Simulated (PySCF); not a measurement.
C5H5In, neutral, multiplicity 1. Atoms are numbered in the order given.

```xyz
11

In     0.0000     0.0000    -1.0275
C      0.7121    -0.9801     1.4333
C     -0.7121    -0.9801     1.4333
C     -1.1521     0.3744     1.4333
C      0.0000     1.2114     1.4333
C      1.1521     0.3744     1.4333
H      1.3524    -1.8614     1.4697
H     -1.3524    -1.8614     1.4697
H     -2.1882     0.7110     1.4697
H      0.0000     2.3008     1.4697
H      2.1882     0.7110     1.4697
```
Charge 0, spin multiplicity 1.

Geometry: B3LYP-D3(BJ)/def2-SVP. The isomer is the one that the SMILES or the coordinates give; other isomers of the formula were not compared. The def2 effective core potentials stand for the cores of In; spin–orbit coupling is left out.

The numbers are results of PySCF with r2SCAN/def2-TZVP, not measurements.

Atomic charges (e):

```json
[
 {"atom": "In1", "Löwdin": "0.29", "Mulliken": "0.38"},
 {"atom": "C2", "Löwdin": "-0.20", "Mulliken": "-0.19"},
 {"atom": "C3", "Löwdin": "-0.20", "Mulliken": "-0.19"},
 {"atom": "C4", "Löwdin": "-0.20", "Mulliken": "-0.19"},
 {"atom": "C5", "Löwdin": "-0.20", "Mulliken": "-0.19"},
 {"atom": "C6", "Löwdin": "-0.20", "Mulliken": "-0.19"},
 {"atom": "H7", "Löwdin": "0.14", "Mulliken": "0.12"},
 {"atom": "H8", "Löwdin": "0.14", "Mulliken": "0.12"},
 {"atom": "H9", "Löwdin": "0.14", "Mulliken": "0.12"},
 {"atom": "H10", "Löwdin": "0.14", "Mulliken": "0.12"},
 {"atom": "H11", "Löwdin": "0.14", "Mulliken": "0.12"}
]
```
